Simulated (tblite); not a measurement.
C5H12O2Si.
Atom-mapped SMILES: `[CH3:1][CH2:2][CH2:3][O:4][C@H:5]1[CH2:6][O:7][SiH2:8]1` (hydrogens: H9, H10, H11 on C1; H12, H13 on C2; H14, H15 on C3; H16 on C5; H17, H18 on C6; H19, H20 on Si8)

Computed with GFN2-xTB (tblite), gas phase: L-BFGS steps from a force-field or distance-geometry start until the largest atomic force falls under 0.01 eV/Å.

At the end of the run (lengths in Å): C5–Si8 1.930, O7–Si8 1.653, Si8–H19 1.458, Si8–H20 1.455, C1–H10 1.087, O4–C5 1.414, C6–O7 1.430, C5–C6–O7 100.4°, O4–C5–Si8 120.2°, C6–O7–Si8 97.5°, C5–Si8–O7 78.4°, C1–C2–C3–O4 65°, C2–C3–O4–C5 74°, C3–O4–C5–C6 168°, H16–C5–C6–O7 -114°, H19–Si8–C5–O4 137°.

Question: These geometries were met on the way; a selection of coordinates is given. Order them by energy above the end point, lowest first.
A. C5–Si8 1.946, O7–Si8 1.660, Si8–H19 1.451, Si8–H20 1.472, C1–H10 1.086, O4–C5 1.417, C6–O7 1.430, C5–C6–O7 98.3°, O4–C5–Si8 120.0°, C6–O7–Si8 98.7°, C5–Si8–O7 76.6°, C1–C2–C3–O4 57°, C2–C3–O4–C5 52°, C3–O4–C5–C6 137°, H16–C5–C6–O7 -104°, H19–Si8–C5–O4 124°
B. C5–Si8 1.885, O7–Si8 1.693, Si8–H19 1.413, Si8–H20 1.498, C1–H10 1.066, O4–C5 1.397, C6–O7 1.465, C5–C6–O7 92.9°, O4–C5–Si8 114.6°, C6–O7–Si8 87.7°, C5–Si8–O7 74.5°, C1–C2–C3–O4 59°, C2–C3–O4–C5 56°, C3–O4–C5–C6 140°, H16–C5–C6–O7 -72°, H19–Si8–C5–O4 93°
C. C5–Si8 1.936, O7–Si8 1.656, Si8–H19 1.463, Si8–H20 1.462, C1–H10 1.086, O4–C5 1.415, C6–O7 1.437, C5–C6–O7 98.5°, O4–C5–Si8 121.2°, C6–O7–Si8 94.9°, C5–Si8–O7 77.7°, C1–C2–C3–O4 58°, C2–C3–O4–C5 53°, C3–O4–C5–C6 140°, H16–C5–C6–O7 -91°, H19–Si8–C5–O4 102°
D. C5–Si8 1.911, O7–Si8 1.663, Si8–H19 1.450, Si8–H20 1.450, C1–H10 1.094, O4–C5 1.412, C6–O7 1.434, C5–C6–O7 98.0°, O4–C5–Si8 122.5°, C6–O7–Si8 91.9°, C5–Si8–O7 77.3°, C1–C2–C3–O4 59°, C2–C3–O4–C5 50°, C3–O4–C5–C6 140°, H16–C5–C6–O7 -85°, H19–Si8–C5–O4 91°
E. C5–Si8 1.871, O7–Si8 1.699, Si8–H19 1.443, Si8–H20 1.469, C1–H10 1.128, O4–C5 1.375, C6–O7 1.397, C5–C6–O7 87.6°, O4–C5–Si8 108.3°, C6–O7–Si8 87.6°, C5–Si8–O7 68.5°, C1–C2–C3–O4 62°, C2–C3–O4–C5 60°, C3–O4–C5–C6 141°, H16–C5–C6–O7 -66°, H19–Si8–C5–O4 95°

Answer: A (0.235 eV), C (0.383 eV), D (0.657 eV), B (1.138 eV), E (1.959 eV).

```tsv
step	E above end (eV)	rms distance from the end, all atoms (Å)	largest force (eV/Å)	rms shift of all bonds from the end (Å)
19	0.235	0.733	0.337	0.007
13	0.383	0.784	0.515	0.006
6	0.657	0.831	0.694	0.008
2	1.138	0.855	1.250	0.024
0	1.959	0.864	3.820	0.028
```

Rows stand in the order of the answer.

Cost: the GFN2-xTB geometry optimisation behind this (20 atoms in its input) took 2.1 s on one thread of Arm Neoverse N1, with a peak memory of 0.18 GiB. The host was shared with other jobs, which can slow a run.
